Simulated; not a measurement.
Correlation energies from several functionals, in hartree. Species: Ne3+ [He] 2s2 2p3; K+ [Ar]; He [He]; Bk74+ [Ar] 3d5. All-electron calculation, non-relativistic Kohn-Sham, exchange-only PBE, spin-polarised, spherical densities, point nucleus. Program: a radial shooting solver on a logarithmic mesh with Libxc functionals. Every spin shell is full or empty, so the densities are truly spherical. Functionals are evaluated on that one density, not self-consistently.

| functional | Ne3+ | K+ | He | Bk74+ |
|---|---|---|---|---|
| PW92 | -0.50989 | -1.4699 | -0.11146 | -3.1193 |
| PZ | -0.50097 | -1.4674 | -0.11128 | -3.1133 |
| Wigner | -0.28104 | -0.93917 | -0.095423 | -1.1988 |
| Chachiyo | -0.49320 | -1.4439 | -0.10843 | -3.0854 |
| PBE | -0.19862 | -0.72281 | -0.040731 | -1.2423 |
| PBEsol | -0.24065 | -0.83849 | -0.051265 | -1.4532 |
| LYP | -0.22688 | -0.77171 | -0.043645 | -1.2439 |
| AM05 | -0.45597 | -1.3368 | -0.096902 | -2.8857 |
| OP (B88) | -0.22945 | -0.74808 | -0.050885 | -1.2471 |
| TPSS | -0.20413 | -0.72727 | -0.042051 | -1.2475 |
| revTPSS | -0.21110 | -0.74374 | -0.045168 | -1.2562 |
| r2SCAN | -0.20248 | -0.71586 | -0.037627 | -1.2613 |

Time and hardware: 4 timed runs behind this took 0.11 to 0.18 s of wall time each, on one thread (processor not recorded).
